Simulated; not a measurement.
Start from `F[SiH2]NC[SiH3]` and change one atom or group to get `F[SiH2]N[SiH3]`.

PBE0-D4/def2-TZVP geometries, multiplicity 1. Each molecule was computed in one conformer, which needn't be the lowest.

```tsv
property	`F[SiH2]NC[SiH3]`
LUMO energy (PBE/def2-TZVPP) / eV	-0.61
LUMO energy (PBE0/def2-TZVPP) / eV	0.23
HOMO–LUMO gap (PBE/def2-TZVPP) / eV	5.50
size of the dipole moment (B3LYP/def2-TZVPP) / D	2.17
HOMO–LUMO gap (PBE0/def2-TZVPP) / eV	7.71
HOMO energy (B3LYP/def2-TZVPP) / eV	-7.24
```

Problem. What does the change do to each property? (Best estimate.)

Solution. The calculation gave: 
| property | `F[SiH2]N[SiH3]` | shift |
| --- | --- | --- |
| LUMO energy (PBE/def2-TZVPP) / eV | -0.84 | -0.23 |
| LUMO energy (PBE0/def2-TZVPP) / eV | 0.01 | -0.22 |
| HOMO–LUMO gap (PBE/def2-TZVPP) / eV | 5.93 | 0.43 |
| size of the dipole moment (B3LYP/def2-TZVPP) / D | 1.72 | -0.45 |
| HOMO–LUMO gap (PBE0/def2-TZVPP) / eV | 8.13 | 0.42 |
| HOMO energy (B3LYP/def2-TZVPP) / eV | -7.89 | -0.65 |

With PBE0 the HOMO falls by 0.65 eV and the LUMO falls by 0.22 eV, so the gap widens by about 0.43 eV. PBE moves the HOMO by -0.65 eV and ωB97M-V by -0.60 eV. Dipoles are sizes alone; their direction can turn.

B3LYP here is the variant with VWN-RPA as its local correlation; programs differ in this.

Positive LUMOs are unbound, so they and the gaps depend on the basis.

Wall times of runs on species here (10 to 13 atoms): PBE0-D4/def2-TZVPP single point (2 runs), 2.2 to 4.1 s each on 2 to 4 threads; PBE0-D4/def2-TZVP vibrational analysis, 46 s on one NVIDIA H100 GPU, with 2 threads. They ran on AMD EPYC 7R13 or Intel Xeon 6975P-C. The hosts and some GPUs were shared, and the program was a development build.
